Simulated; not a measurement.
mer-MoBr3(NCMe)3 (C₆H₉Br₃MoN₃): single points at one geometry.

```yaml
crystal:
  periodic: [false, false, false]
  atoms:
    - {symbol: Br, position_ang: [0.674309, -0.018325, 2.544484]}
    - {symbol: Br, position_ang: [0.737371, 0.005424, -2.556711]}
    - {symbol: Br, position_ang: [3.408535, -0.016883, 0.027410]}
    - {symbol: C, position_ang: [-2.373759, 0.013500, -0.031647]}
    - {symbol: C, position_ang: [-3.823077, 0.026384, -0.032343]}
    - {symbol: C, position_ang: [1.066729, 3.237751, 0.020517]}
    - {symbol: C, position_ang: [1.264135, 4.672541, 0.037484]}
    - {symbol: C, position_ang: [1.044336, -3.252837, -0.006705]}
    - {symbol: C, position_ang: [1.233843, -4.688788, 0.000644]}
    - {symbol: Mo, position_ang: [0.889228, -0.006976, -0.004534]}
    - {symbol: N, position_ang: [-1.201074, 0.003987, -0.026296]}
    - {symbol: N, position_ang: [0.944236, 2.074158, 0.008634]}
    - {symbol: N, position_ang: [0.928555, -2.088492, -0.009963]}
    - {symbol: H, position_ang: [-4.214122, 0.068770, 1.004988]}
    - {symbol: H, position_ang: [-4.216419, -0.887933, -0.521911]}
    - {symbol: H, position_ang: [-4.200858, 0.907546, -0.590261]}
    - {symbol: H, position_ang: [2.349190, 4.898505, 0.082703]}
    - {symbol: H, position_ang: [0.772921, 5.123107, 0.923605]}
    - {symbol: H, position_ang: [0.845466, 5.134706, -0.879371]}
    - {symbol: H, position_ang: [2.316747, -4.920982, 0.062887]}
    - {symbol: H, position_ang: [0.828969, -5.140563, -0.927522]}
    - {symbol: H, position_ang: [0.724747, -5.144591, 0.873897]}
basis:
  gaussian: {orbitals: def2-TZVP, initial_orbitals: start.molden}
magnetization: {spin_polarized: true, initial_magnetization: 3}
hamiltonian: {xc: pbe}
correlation: {method: rpa}
scf: {omitted_lower_state_checks: [starts]}
```

The file start.molden holds the orbitals of an earlier run on this structure, at another level or in another basis.

```sh
$ dft run in.yaml --threads 2 --pin off --events-out ev --progress --plain --max-ram 22528MiB --backend cuda --devices 0, --max-vram 18GiB
```

Output, abridged:

```
Functional definition: PBE
3533 factors; integrals over basis functions are off by at most 1.3e-3 eV
mean field evaluation 1: about -222797.9222 eV, gradient 1.3e1 eV
mean field evaluation 2: about -222798.3582 eV, gradient 6.8e-1 eV
mean field evaluation 4: about -222798.3682 eV, gradient 4.5e-2 eV
mean field evaluation 8: about -222798.3682 eV, gradient 1.7e-6 eV
mean field -222798.36819773 eV, -8187.6890131087 hartree, gradient 1.7e-6 eV, S^2 3.765539; 0 other end points of the search recorded, 0 dependent functions left out
36 core orbitals not correlated: weight in the atoms' cores, before any rotation towards them, 1.000 or more for the frozen orbitals, at most 0.000 for the correlated occupied ones
reference -222608.94953504 eV, -8180.7280056474 hartree; 58, 55 occupied and 423, 426 virtual orbitals, 3533 factors
Total energy: -222724.16031860 eV, -8184.9619238503 hartree
Checks for a lower state left out: starts
```

Hardware: 2 threads of AMD EPYC 7R13 on a shared host and a share (18 GiB) of an NVIDIA H100 80GB HBM3. Wall time 10 s, peak host memory 2.9 GiB.

The first input with `gaussian: {orbitals: def2-TZVP, fitting: {mean_field: def2-universal-jkfit}, initial_orbitals: start.molden}`, `hamiltonian: {xc: pbe, dispersion: d4}`, `output: {forces: true, orbitals: {seedname: orbitals}}` and without the key `correlation` (abridged; 4.1 s):

```
Functional definition: PBE
mean field -222798.37447914 eV, -8187.6892439462 hartree, gradient 1.8e-5 eV, S^2 3.765539
Total energy: -222799.22000079 eV, -8187.7203162936 hartree
Atom 0 force    -0.002551     0.000430    -0.001915 eV/Å
Atom 1 force    -0.002988    -0.000114     0.005158 eV/Å
Atom 2 force    -0.022894     0.000389    -0.000039 eV/Å
Atom 3 force     0.818441    -0.005921     0.008981 eV/Å
Atom 4 force    -0.180183     0.000992    -0.003257 eV/Å
Atom 5 force    -0.079233    -0.827409    -0.007695 eV/Å
Atom 6 force     0.031736     0.166539     0.002114 eV/Å
Atom 7 force    -0.074778     0.827932    -0.001554 eV/Å
Atom 8 force     0.030399    -0.166688     0.000726 eV/Å
Atom 9 force     0.094418    -0.000386    -0.000117 eV/Å
Atom 10 force    -1.064778     0.008408    -0.005765 eV/Å
Atom 11 force     0.098817     1.040852     0.009398 eV/Å
Atom 12 force     0.092394    -1.042303     0.002079 eV/Å
Atom 13 force     0.128064    -0.011445    -0.269017 eV/Å
Atom 14 force     0.124370     0.235180     0.125413 eV/Å
Atom 15 force     0.120799    -0.227659     0.143093 eV/Å
Atom 16 force    -0.281313    -0.077792    -0.012075 eV/Å
Atom 17 force     0.121641    -0.138610    -0.229664 eV/Å
Atom 18 force     0.102757    -0.141897     0.236722 eV/Å
Atom 19 force    -0.280811     0.079625    -0.016191 eV/Å
Atom 20 force     0.099133     0.139950     0.239731 eV/Å
Atom 21 force     0.126560     0.139928    -0.226125 eV/Å
Dipole moment:    -1.570008     0.010103    -0.003555 e Å
Checks for a lower state left out: starts
```

As the first input, with `gaussian: {orbitals: def2-TZVP, fitting: {mean_field: def2-universal-jkfit}, initial_orbitals: start.molden}`, `hamiltonian: {xc: {name: r2SCANh}, dispersion: d4}`, `output: {orbitals: {seedname: orbitals}}` and without the key `correlation` (abridged; 4.8 s):

```
Functional definition: r2SCANh
mean field -222835.22095293 eV, -8189.0433268826 hartree, gradient 2.5e-5 eV, S^2 3.780659
Total energy: -222835.48032591 eV, -8189.0528586637 hartree
Checks for a lower state left out: starts
```

The first input with `gaussian: {orbitals: def2-TZVP, fitting: {mean_field: def2-universal-jkfit}, initial_orbitals: start.molden}`, `hamiltonian: {xc: r2scan, dispersion: d4}`, `output: {orbitals: {seedname: orbitals}}` and without the key `correlation` (abridged; 4.8 s):

```
Functional definition: r2SCAN
mean field -222836.55415843 eV, -8189.0923212810 hartree, gradient 2.2e-5 eV, S^2 3.776633
Total energy: -222836.79262605 eV, -8189.1010848042 hartree
Checks for a lower state left out: starts
```

First input, but with `correlation: {method: mp2}`, `output: {orbitals: {seedname: orbitals}}` and without the key `hamiltonian` (abridged; 6 s):

```
Functional definition: HF
mean field -222615.34654907 eV, -8180.9630915767 hartree, gradient 4.6e-6 eV, S^2 4.007680
36 core orbitals not correlated: weight in the atoms' cores, before any rotation towards them, 1.000 or more for the frozen orbitals, at most 0.000 for the correlated occupied ones
second order -74.17242935 eV of doubles, -0.00000000 eV of singles
Total energy: -222689.51897842 eV, -8183.6888780795 hartree
Checks for a lower state left out: starts
```

The first input with `gaussian: {orbitals: def2-SVP, initial_orbitals: start.molden}`, `hamiltonian: {xc: pbe, dispersion: d4}`, `output: {orbitals: {seedname: orbitals}}` and without the key `correlation` (abridged; 3.2 s):

```
Functional definition: PBE
mean field -222760.34791372 eV, -8186.2917934421 hartree, gradient 2.0e-5 eV, S^2 3.765134
Total energy: -222761.19344273 eV, -8186.3228660604 hartree
Checks for a lower state left out: starts
```

First input, but with `gaussian: {orbitals: def2-SVP, initial_orbitals: start.molden}`, `hamiltonian: {xc: pbe0, dispersion: d4}`, `output: {orbitals: {seedname: orbitals}}` and without the key `correlation` (abridged; 3.5 s):

```
Functional definition: PBE0
mean field -222767.04511228 eV, -8186.5379109497 hartree, gradient 6.3e-5 eV, S^2 3.776631
Total energy: -222767.79212140 eV, -8186.5653630286 hartree
Checks for a lower state left out: starts
```

Geometry: PBE-D4/def2-SVP.

In the def2 sets Mo takes a core potential; there is no spin–orbit coupling. Correlated methods freeze 36 core orbitals; core or outer-core shells of Br, Mo are correlated, in sets that lack core-valence functions. Single mean-field runs in def2-TZVP are fitted with def2-universal-jkfit. At MP2/def2-TZVP the charge 0 quartet is spin-contaminated (final ⟨S²⟩ up to 4.01, 3.75 for a pure state).
